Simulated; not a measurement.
Molecular dynamics of BFH5NOS

Input file:

```yaml
crystal:
  periodic: [false, false, false]
  atoms:
    - { symbol: B, position_ang: [-0.013745, -0.05434, 0.178643] }
    - { symbol: "N", position_ang: [-0.049927, 0.045928, 1.734413] }
    - { symbol: H, position_ang: [-0.81926, -0.439799, 2.210822] }
    - { symbol: H, position_ang: [0.843898, -0.210979, 2.172389] }
    - { symbol: F, position_ang: [1.213249, -0.260228, -0.321501] }
    - { symbol: O, position_ang: [-1.102507, -0.488758, -0.532534] }
    - { symbol: H, position_ang: [-1.951971, -0.193884, -0.15831] }
    - { symbol: S, position_ang: [-0.200627, 2.528161, 0.424668] }
    - { symbol: H, position_ang: [-1.560979, 2.599098, 0.39698] }
    - { symbol: H, position_ang: [-0.166132, 1.302302, 1.633729] }
basis:
  gaussian: { orbitals: "6-31G*" }
hamiltonian:
  xc: pbe
md:
  timestep: 0.5
  n_steps: 200
  ensemble: nve
  temperature: 300.0
  initial_velocities: maxwell_boltzmann
  seed: 11993
```

Launched with:

```bash
$ dft run input.yaml --threads 2 --pin off --max-ram 3072MiB --backend cpu --events-out ev --progress --plain --runs-dir out
```

It starts at the highest image of a converged band, a first-order saddle point between two minima.

Output, in part (one step line in 3, the closing report, with atoms numbered from 0):

```
md step     0: t =     0.00 fs  T =   300.0 K  F+E_penalty+E_count = -17836.75511489 eV  E_kin = 0.310224 eV  conserved = -17836.44489089 eV  (29 SCF iters)
md step     3: t =     1.50 fs  T =   259.8 K  F+E_penalty+E_count = -17836.71271171 eV  E_kin = 0.268647 eV  conserved = -17836.44406423 eV  (31 SCF iters)
md step     6: t =     3.00 fs  T =   218.3 K  F+E_penalty+E_count = -17836.66969312 eV  E_kin = 0.225772 eV  conserved = -17836.44392157 eV  (32 SCF iters)
md step     9: t =     4.50 fs  T =   199.2 K  F+E_penalty+E_count = -17836.65028266 eV  E_kin = 0.205982 eV  conserved = -17836.44430076 eV  (32 SCF iters)
md step    12: t =     6.00 fs  T =   168.9 K  F+E_penalty+E_count = -17836.61848472 eV  E_kin = 0.174662 eV  conserved = -17836.44382233 eV  (32 SCF iters)
md step    15: t =     7.50 fs  T =   171.8 K  F+E_penalty+E_count = -17836.62158460 eV  E_kin = 0.177626 eV  conserved = -17836.44395857 eV  (32 SCF iters)
md step    18: t =     9.00 fs  T =   194.1 K  F+E_penalty+E_count = -17836.64510667 eV  E_kin = 0.200705 eV  conserved = -17836.44440132 eV  (30 SCF iters)
md step    21: t =    10.50 fs  T =   195.6 K  F+E_penalty+E_count = -17836.64617790 eV  E_kin = 0.202269 eV  conserved = -17836.44390844 eV  (32 SCF iters)
md step    24: t =    12.00 fs  T =   219.3 K  F+E_penalty+E_count = -17836.67095715 eV  E_kin = 0.226763 eV  conserved = -17836.44419366 eV  (31 SCF iters)
md step    27: t =    13.50 fs  T =   237.3 K  F+E_penalty+E_count = -17836.68997131 eV  E_kin = 0.245438 eV  conserved = -17836.44453308 eV  (31 SCF iters)
md step    30: t =    15.00 fs  T =   214.5 K  F+E_penalty+E_count = -17836.66569363 eV  E_kin = 0.221788 eV  conserved = -17836.44390519 eV  (31 SCF iters)
md step    33: t =    16.50 fs  T =   216.5 K  F+E_penalty+E_count = -17836.66766942 eV  E_kin = 0.223850 eV  conserved = -17836.44381926 eV  (31 SCF iters)
md step    36: t =    18.00 fs  T =   256.6 K  F+E_penalty+E_count = -17836.70965720 eV  E_kin = 0.265321 eV  conserved = -17836.44433624 eV  (30 SCF iters)
md step    39: t =    19.50 fs  T =   287.3 K  F+E_penalty+E_count = -17836.74119160 eV  E_kin = 0.297120 eV  conserved = -17836.44407165 eV  (31 SCF iters)
md step    42: t =    21.00 fs  T =   331.0 K  F+E_penalty+E_count = -17836.78628508 eV  E_kin = 0.342237 eV  conserved = -17836.44404818 eV  (30 SCF iters)
md step    45: t =    22.50 fs  T =   392.7 K  F+E_penalty+E_count = -17836.85037047 eV  E_kin = 0.406079 eV  conserved = -17836.44429173 eV  (30 SCF iters)
md step    48: t =    24.00 fs  T =   444.0 K  F+E_penalty+E_count = -17836.90340908 eV  E_kin = 0.459136 eV  conserved = -17836.44427357 eV  (31 SCF iters)
md step    51: t =    25.50 fs  T =   484.4 K  F+E_penalty+E_count = -17836.94508856 eV  E_kin = 0.500857 eV  conserved = -17836.44423113 eV  (30 SCF iters)
md step    54: t =    27.00 fs  T =   517.6 K  F+E_penalty+E_count = -17836.97946467 eV  E_kin = 0.535210 eV  conserved = -17836.44425433 eV  (30 SCF iters)
md step    57: t =    28.50 fs  T =   549.6 K  F+E_penalty+E_count = -17837.01216951 eV  E_kin = 0.568281 eV  conserved = -17836.44388810 eV  (30 SCF iters)
md step    60: t =    30.00 fs  T =   613.4 K  F+E_penalty+E_count = -17837.07854221 eV  E_kin = 0.634278 eV  conserved = -17836.44426375 eV  (30 SCF iters)
md step    63: t =    31.50 fs  T =   671.3 K  F+E_penalty+E_count = -17837.13873647 eV  E_kin = 0.694181 eV  conserved = -17836.44455575 eV  (30 SCF iters)
md step    66: t =    33.00 fs  T =   690.7 K  F+E_penalty+E_count = -17837.15840065 eV  E_kin = 0.714229 eV  conserved = -17836.44417213 eV  (29 SCF iters)
md step    69: t =    34.50 fs  T =   712.8 K  F+E_penalty+E_count = -17837.18114803 eV  E_kin = 0.737043 eV  conserved = -17836.44410509 eV  (30 SCF iters)
md step    72: t =    36.00 fs  T =   743.8 K  F+E_penalty+E_count = -17837.21364384 eV  E_kin = 0.769113 eV  conserved = -17836.44453125 eV  (30 SCF iters)
md step    75: t =    37.50 fs  T =   741.6 K  F+E_penalty+E_count = -17837.21125452 eV  E_kin = 0.766907 eV  conserved = -17836.44434797 eV  (30 SCF iters)
md step    78: t =    39.00 fs  T =   715.2 K  F+E_penalty+E_count = -17837.18393047 eV  E_kin = 0.739551 eV  conserved = -17836.44437956 eV  (29 SCF iters)
md step    81: t =    40.50 fs  T =   670.9 K  F+E_penalty+E_count = -17837.13778023 eV  E_kin = 0.693717 eV  conserved = -17836.44406297 eV  (29 SCF iters)
md step    84: t =    42.00 fs  T =   645.0 K  F+E_penalty+E_count = -17837.11083919 eV  E_kin = 0.666973 eV  conserved = -17836.44386589 eV  (30 SCF iters)
md step    87: t =    43.50 fs  T =   659.0 K  F+E_penalty+E_count = -17837.12576669 eV  E_kin = 0.681449 eV  conserved = -17836.44431796 eV  (31 SCF iters)
md step    90: t =    45.00 fs  T =   664.5 K  F+E_penalty+E_count = -17837.13154819 eV  E_kin = 0.687163 eV  conserved = -17836.44438546 eV  (30 SCF iters)
md step    93: t =    46.50 fs  T =   659.5 K  F+E_penalty+E_count = -17837.12571630 eV  E_kin = 0.682007 eV  conserved = -17836.44370973 eV  (30 SCF iters)
md step    96: t =    48.00 fs  T =   708.2 K  F+E_penalty+E_count = -17837.17654509 eV  E_kin = 0.732358 eV  conserved = -17836.44418728 eV  (29 SCF iters)
md step    99: t =    49.50 fs  T =   762.8 K  F+E_penalty+E_count = -17837.23335333 eV  E_kin = 0.788756 eV  conserved = -17836.44459716 eV  (29 SCF iters)
md step   102: t =    51.00 fs  T =   774.8 K  F+E_penalty+E_count = -17837.24540149 eV  E_kin = 0.801239 eV  conserved = -17836.44416225 eV  (30 SCF iters)
md step   105: t =    52.50 fs  T =   786.8 K  F+E_penalty+E_count = -17837.25778138 eV  E_kin = 0.813632 eV  conserved = -17836.44414968 eV  (29 SCF iters)
md step   108: t =    54.00 fs  T =   805.9 K  F+E_penalty+E_count = -17837.27761031 eV  E_kin = 0.833320 eV  conserved = -17836.44429018 eV  (29 SCF iters)
md step   111: t =    55.50 fs  T =   824.1 K  F+E_penalty+E_count = -17837.29617566 eV  E_kin = 0.852183 eV  conserved = -17836.44399220 eV  (29 SCF iters)
md step   114: t =    57.00 fs  T =   862.9 K  F+E_penalty+E_count = -17837.33684900 eV  E_kin = 0.892313 eV  conserved = -17836.44453589 eV  (29 SCF iters)
md step   117: t =    58.50 fs  T =   869.6 K  F+E_penalty+E_count = -17837.34366097 eV  E_kin = 0.899202 eV  conserved = -17836.44445939 eV  (30 SCF iters)
md step   120: t =    60.00 fs  T =   853.0 K  F+E_penalty+E_count = -17837.32579026 eV  E_kin = 0.882037 eV  conserved = -17836.44375345 eV  (29 SCF iters)
md step   123: t =    61.50 fs  T =   881.8 K  F+E_penalty+E_count = -17837.35622437 eV  E_kin = 0.911842 eV  conserved = -17836.44438262 eV  (30 SCF iters)
md step   126: t =    63.00 fs  T =   890.8 K  F+E_penalty+E_count = -17837.36592450 eV  E_kin = 0.921122 eV  conserved = -17836.44480257 eV  (30 SCF iters)
md step   129: t =    64.50 fs  T =   839.5 K  F+E_penalty+E_count = -17837.31197506 eV  E_kin = 0.868060 eV  conserved = -17836.44391473 eV  (31 SCF iters)
md step   132: t =    66.00 fs  T =   814.0 K  F+E_penalty+E_count = -17837.28583525 eV  E_kin = 0.841698 eV  conserved = -17836.44413727 eV  (31 SCF iters)
md step   135: t =    67.50 fs  T =   802.6 K  F+E_penalty+E_count = -17837.27433443 eV  E_kin = 0.829974 eV  conserved = -17836.44436023 eV  (32 SCF iters)
md step   138: t =    69.00 fs  T =   780.3 K  F+E_penalty+E_count = -17837.25087919 eV  E_kin = 0.806888 eV  conserved = -17836.44399160 eV  (32 SCF iters)
md step   141: t =    70.50 fs  T =   779.4 K  F+E_penalty+E_count = -17837.25023965 eV  E_kin = 0.805967 eV  conserved = -17836.44427232 eV  (32 SCF iters)
md step   144: t =    72.00 fs  T =   773.3 K  F+E_penalty+E_count = -17837.24393374 eV  E_kin = 0.799605 eV  conserved = -17836.44432918 eV  (32 SCF iters)
md step   147: t =    73.50 fs  T =   762.8 K  F+E_penalty+E_count = -17837.23253051 eV  E_kin = 0.788835 eV  conserved = -17836.44369582 eV  (31 SCF iters)
md step   150: t =    75.00 fs  T =   805.9 K  F+E_penalty+E_count = -17837.27773106 eV  E_kin = 0.833379 eV  conserved = -17836.44435194 eV  (30 SCF iters)
md step   153: t =    76.50 fs  T =   837.9 K  F+E_penalty+E_count = -17837.31114258 eV  E_kin = 0.866500 eV  conserved = -17836.44464230 eV  (30 SCF iters)
md step   156: t =    78.00 fs  T =   826.9 K  F+E_penalty+E_count = -17837.29889866 eV  E_kin = 0.855082 eV  conserved = -17836.44381654 eV  (28 SCF iters)
md step   159: t =    79.50 fs  T =   857.7 K  F+E_penalty+E_count = -17837.33086082 eV  E_kin = 0.886932 eV  conserved = -17836.44392836 eV  (31 SCF iters)
md step   162: t =    81.00 fs  T =   919.5 K  F+E_penalty+E_count = -17837.39544404 eV  E_kin = 0.950798 eV  conserved = -17836.44464653 eV  (30 SCF iters)
md step   165: t =    82.50 fs  T =   940.1 K  F+E_penalty+E_count = -17837.41640867 eV  E_kin = 0.972162 eV  conserved = -17836.44424702 eV  (30 SCF iters)
md step   168: t =    84.00 fs  T =   951.8 K  F+E_penalty+E_count = -17837.42852835 eV  E_kin = 0.984264 eV  conserved = -17836.44426444 eV  (31 SCF iters)
md step   171: t =    85.50 fs  T =   960.0 K  F+E_penalty+E_count = -17837.43704340 eV  E_kin = 0.992667 eV  conserved = -17836.44437640 eV  (31 SCF iters)
md step   174: t =    87.00 fs  T =   953.2 K  F+E_penalty+E_count = -17837.42985062 eV  E_kin = 0.985707 eV  conserved = -17836.44414379 eV  (29 SCF iters)
md step   177: t =    88.50 fs  T =   952.0 K  F+E_penalty+E_count = -17837.42888107 eV  E_kin = 0.984469 eV  conserved = -17836.44441185 eV  (30 SCF iters)
md step   180: t =    90.00 fs  T =   926.1 K  F+E_penalty+E_count = -17837.40229031 eV  E_kin = 0.957654 eV  conserved = -17836.44463657 eV  (30 SCF iters)
md step   183: t =    91.50 fs  T =   862.0 K  F+E_penalty+E_count = -17837.33520298 eV  E_kin = 0.891383 eV  conserved = -17836.44381949 eV  (30 SCF iters)
md step   186: t =    93.00 fs  T =   842.3 K  F+E_penalty+E_count = -17837.31499988 eV  E_kin = 0.870992 eV  conserved = -17836.44400817 eV  (30 SCF iters)
md step   189: t =    94.50 fs  T =   851.8 K  F+E_penalty+E_count = -17837.32541497 eV  E_kin = 0.880860 eV  conserved = -17836.44455459 eV  (30 SCF iters)
md step   192: t =    96.00 fs  T =   828.2 K  F+E_penalty+E_count = -17837.30060343 eV  E_kin = 0.856387 eV  conserved = -17836.44421660 eV  (30 SCF iters)
md step   195: t =    97.50 fs  T =   804.7 K  F+E_penalty+E_count = -17837.27602914 eV  E_kin = 0.832138 eV  conserved = -17836.44389064 eV  (30 SCF iters)
md step   198: t =    99.00 fs  T =   816.1 K  F+E_penalty+E_count = -17837.28817508 eV  E_kin = 0.843934 eV  conserved = -17836.44424098 eV  (30 SCF iters)
md step   200: t =   100.00 fs  T =   827.7 K  F+E_penalty+E_count = -17837.30015233 eV  E_kin = 0.855903 eV  conserved = -17836.44424967 eV  (28 SCF iters)
Total energy: -17837.30018470 eV, -655.5086912315 hartree
Atom 0 at    -0.059134    -0.814984     0.325143 Å, force     0.600306     2.316092     1.204985 eV/Å
Atom 1 at    -0.038708    -1.130101     1.721074 Å, force    -0.164606    -0.670030    -0.115097 eV/Å
Atom 2 at    -0.820288    -1.544332     2.214551 Å, force    -0.115191    -0.256732     0.017082 eV/Å
Atom 3 at     0.787519    -1.061690     2.316924 Å, force    -0.082607     0.176967    -0.356476 eV/Å
Atom 4 at     0.961419     0.044243    -0.037091 Å, force    -0.248120    -0.987240    -0.461472 eV/Å
Atom 5 at    -1.119424    -0.889575    -0.533838 Å, force     0.814753     0.074073    -0.718710 eV/Å
Atom 6 at    -1.878934    -1.338029    -0.173684 Å, force    -0.800787    -0.609930     0.431301 eV/Å
Atom 7 at    -0.109215     3.284072     0.249732 Å, force     0.031104    -1.297830    -0.189231 eV/Å
Atom 8 at    -0.522156     4.526894     0.436817 Å, force    -0.026134     1.018162     0.152656 eV/Å
Atom 9 at     1.217781     3.554147     0.299440 Å, force    -0.008718     0.236469     0.034963 eV/Å
Dipole moment:    -0.181146    -0.206103     0.561279 e Å
```

All steps were run. The conserved energy stayed within 0.13 meV per atom of its start (net change 0.064 meV per atom), so the integration is sound. The kinetic energy rose, since the run started high on the potential surface and went downhill. It ends in pieces (BFH3NO + H2S), so much of that is their flight and rotation, not heat. A run of 0.1 ps of so small a system gives no equilibrium averages. The orbitals stay closed-shell, which can raise the energy where a bond breaks towards radicals; this wasn't checked here.

Between its relaxed ends the band would form B1–S8, N2–H10 and break S8–H10. These pairs go: B1–S8 2.60 → 4.10 Å, N2–H10 1.27 → 5.05 Å, S8–H10 1.72 → 1.36 Å. In the last frame they stand as before the step (other bonds may differ from the relaxed reactants and products). It ends as BFH3NO + H2S. Pairs count as bonded within 1.25 times the sum of covalent radii (0.12 Å more for H–H).

Last frame:

```xyz
10
Properties=species:S:1:pos:R:3
B -0.059 -0.815 0.325
N -0.039 -1.130 1.721
H -0.820 -1.544 2.215
H 0.787 -1.062 2.317
F 0.961 0.044 -0.037
O -1.119 -0.890 -0.534
H -1.879 -1.338 -0.174
S -0.109 3.284 0.250
H -0.522 4.527 0.437
H 1.218 3.554 0.299
```

Run time: 4.8 min on 2 threads of Arm Neoverse V2 (shared host), peak memory 0.13 GiB.
